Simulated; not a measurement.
Reactions of C3H4O2Si (`C#C[SiH2]C(=O)O`).

Computed with an electronic-structure code on PBE0-D4/def2-TZVP structures; ΔE is electronic, products minus reactants. CBS: MP2 limit from def2 TZ/QZ plus the TZ coupled-cluster correction, frozen cores. This one scheme is used for every species. DFT in def2-TZVPP. For Ga outer-core shells are correlated without core-valence functions, which leaves a few kJ/mol of doubt a bond. Scalar relativity is left out up to krypton. Each species was taken in one conformer, which may not be the lowest.

```tsv
reaction	ωB97X-V (kJ/mol)	r2SCAN-D4 (kJ/mol)	CCSD(T)/CBS(def2) (kJ/mol)
`C#C[SiH2]C(=O)O` + silanol → `O=C(O)O[SiH3]` + `C#C[SiH3]`	-23	-19	-11
`C#C[SiH2]C(=O)O` + `CCCC` → `CCC(C)C(=O)O` + `C#C[SiH3]`	-12	-6	-10
`C#C[SiH2]C(=O)O` + `C[SiH2][GaH2]` → `C#C[SiH2][SiH2]C` + `O=[C](O)[GaH2]`	0	1	2
`C#C[SiH2]C(=O)O` + H₂ → `C#C[SiH3]` + `O=CO`	-38	-31	-35
`C#C[SiH2]C(=O)O` + `CCBCN` → `C#C[SiH2]CN` + `CCBC(=O)O`	-17	-17	-17
`C#C[SiH2]C(=O)O` + NH₃ → `C#C[SiH2]N` + `O=CO`	-67	-64	-65
```

Largest T1 diagnostic: 0.017, for `O=[C](O)[GaH2]`.

Wall times of runs on species here: PBE0-D4/def2-TZVP vibrational analysis (11 runs), 0.15 s to 3.1 min each. They ran on 2 to 4 threads of various AMD EPYC, Arm Neoverse and Intel Xeon processors (where recorded). Some shared hosts; development build.
